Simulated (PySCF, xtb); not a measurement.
# Ranking isomers of C2H2BMg

4 gas-phase structures of C2H2BMg, found in a search over its isomers (lower ones may exist). Each was relaxed with GFN2-xTB; where two conformers were screened, the lower at r2SCAN-D4/def2-SVP is listed:

A. `[Mg][C]1=CB1`, a doublet
B. `B=C=[CH][Mg]`, a doublet
C. a doublet given by its coordinates
D. a doublet given by its coordinates

C (Å):

```xyz
6

C     0.9588   -1.3888   -0.8581
C     1.9952   -1.6949   -1.4512
B    -0.3549   -1.3036   -0.1538
Mg    3.6252   -0.6027   -2.1371
H    -1.3412   -1.1336   -0.7698
H    -0.4030   -1.4153    1.0151
```

Close contacts (Å): C1–C2 1.23, C1–B3 1.49, C2–Mg4 2.08, B3–H5 1.18, B3–H6 1.18.

D (Å):

```yaml
atoms:
  - { symbol: C, position_ang: [0.7227, -1.5917, -0.5933] }
  - { symbol: C, position_ang: [0.8270, -2.7227, -1.0479] }
  - { symbol: B, position_ang: [0.5060, -0.2364, -0.0476] }
  - { symbol: Mg, position_ang: [0.6900, 0.8967, -1.7469] }
  - { symbol: H, position_ang: [0.9831, 0.2085, 0.9448] }
  - { symbol: H, position_ang: [0.9013, -3.7179, -1.3864] }
```

Close contacts (Å): C1–C2 1.22, C1–B3 1.48, C1–Mg4 2.74, B3–Mg4 2.05, C2–H6 1.05, B3–H5 1.19.

Task: Make a reasoned guess at their ranking by r2SCAN-D4/def2-SVP single-point energy.

Result: Calculated order at r2SCAN-D4/def2-SVP: A (0.0), C (5.5), D (29.2), B (30.1) kcal/mol. Less than 1 kcal/mol parts D and B, so the order within that pair means little.

Energies above the lowest of each column, in kcal/mol:

```tsv
structure	GFN2-xTB	HF/STO-3G	r2SCAN-D4/def2-SVP
A	11.9	1.0	0.0
C	0.0	0.0	5.5
D	14.2	28.4	29.2
B	21.5	48.9	30.1
```

r2SCAN-D4/def2-SVP puts A lowest; GFN2-xTB picks C, HF/STO-3G picks C. Some further structures that were screened fall inside this span and aren't listed. Frequencies (GFN2-xTB) were run for A alone. Open shells are spin-unrestricted, some with notable spin contamination.

Over these structures GFN2-xTB departs from r2SCAN-D4/def2-SVP by 8.1 kcal/mol on average once a common shift is removed. The r2SCAN-D4/def2-SVP energy: about 70 s on a shared host (PySCF 2.14.0, xtb 6.7.1 (Pople sets with spherical d functions)).

Hardware for the timed runs behind this: 2 threads of Intel Xeon Platinum 8375C (Ice Lake). The machines were shared with other jobs.
